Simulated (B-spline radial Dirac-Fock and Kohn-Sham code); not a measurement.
## Energy-loss ionisation edge M4 of Th

System: atomic thorium, [Rn] 6d2 7s2. These are calculated numbers from an atomic code on a B-spline grid; the model is the first Born approximation with generalised oscillator strengths from a Dirac-Hartree-Slater potential (longitudinal and transverse terms; continuum final states only, so no white lines or fine structure). The edge is taken at 3491.0 eV (tabulated value).

Edge shape dσ/dE in barn per eV:

| E − edge (eV) | 80 kV, 50 mrad | 120 kV, 5 mrad | 300 kV, 100 mrad |
| --- | --- | --- | --- |
| 1 | 0.141 | 0.00553 | 0.174 |
| 3 | 0.276 | 0.0111 | 0.320 |
| 6 | 0.499 | 0.0203 | 0.561 |
| 10 | 0.707 | 0.0288 | 0.785 |
| 15 | 0.792 | 0.0323 | 0.877 |
| 20 | 0.807 | 0.0328 | 0.894 |
| 30 | 0.823 | 0.0334 | 0.913 |
| 40 | 0.828 | 0.0335 | 0.920 |
| 50 | 0.813 | 0.0328 | 0.906 |
| 65 | 0.788 | 0.0316 | 0.883 |
| 80 | 0.773 | 0.0308 | 0.869 |
| 100 | 0.751 | 0.0297 | 0.850 |
| 125 | 0.725 | 0.0285 | 0.827 |
| 150 | 0.704 | 0.0274 | 0.809 |
| 200 | 0.663 | 0.0254 | 0.773 |
| 250 | 0.627 | 0.0236 | 0.742 |
| 300 | 0.593 | 0.0220 | 0.712 |

For the first setting the maximum lies 40 eV above the edge, a delayed edge: the centrifugal barrier keeps slow electrons of high angular momentum away from the core. The intensity 300 eV above the edge is 72 % of the maximum.
